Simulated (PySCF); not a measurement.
Gas-phase XPS of TiMeCl3, computed

Species: TiMeCl3, CH3Cl3Ti (singlet state).
Structure used (PBE0-D3(BJ)/def2-SVP), in Å, numbered top down from 1:
```xyz
8
CH3Cl3Ti angstrom
Ti    -0.099   -0.007   -0.933
C      0.158   -0.014    1.057
H     -0.839    0.032    1.524
H      0.760    0.868    1.328
H      0.677   -0.947    1.332
Cl     1.916   -0.010   -1.734
Cl    -1.212    1.810   -1.322
Cl    -1.223   -1.816   -1.335
```

Computed with delta-SCF UKS SCAN, pcX-2 on the ionised atom (unc-x2c-TZVPall on a metal), pcseg-1 elsewhere, spin-free X2C in PySCF. Each binding energy is the total energy of the core-ionised species, with the hole localised on one atom, minus that of the ground state; both are solved self-consistently, so orbital relaxation is included.

List the computed XPS lines with their assignment.

```json
{"atom(s)": "Cl6/Cl7/Cl8", "environment": "chlorine bonded to Ti", "level": "Cl 1s", "binding energy (eV)": "2828.45", "2p1/2 (eV)": "–", "count": "3"}
{"atom(s)": "Ti1", "environment": "titanium bonded to C and 3 Cl", "level": "Ti 2p3/2", "binding energy (eV)": "463.73", "2p1/2 (eV)": "469.45", "count": "1"}
{"atom(s)": "C2", "environment": "carbon bonded to Ti and 3 H", "level": "C 1s", "binding energy (eV)": "290.26", "2p1/2 (eV)": "–", "count": "1"}
{"atom(s)": "Cl6/Cl7/Cl8", "environment": "chlorine bonded to Ti", "level": "Cl 2p3/2", "binding energy (eV)": "205.84", "2p1/2 (eV)": "207.49", "count": "3"}
```

Which photon energy gives electrons from Cl 1s of Cl6/Cl7/Cl8 a kinetic energy of 200 eV, and what is their de Broglie wavelength?

hν = 2828.45 + 200 = 3028.45 eV, recoil neglected; λ = 12.264 Å/√(E/eV) = 0.87 Å.

Give the binding energy of Cl 1s of Cl6/Cl7/Cl8 in hartree and in kJ/mol.

2828.45 eV = 103.9436 Eh = 272904 kJ/mol.

Atoms equivalent by their bonding share one computed value, that of the first of them. Spin–orbit and ligand-field terms were added within each 2p shell after the spin-free SCF. 2p1/2 minus 2p3/2 (ligand field included): Ti 5.72 eV, Cl 1.65 eV. Satellites of the metal's 2p lines aren't described. Isolated species at its PBE0-D3(BJ)/def2-SVP geometry, gas phase. Metal 2p energies of this one-determinant scheme are less reliable than its 1s energies.

Time and hardware: the PySCF run behind this (8 atoms in its input) needed 91 s on one thread of AMD EPYC, with a peak memory of 0.55 GiB. The host was shared with other jobs.
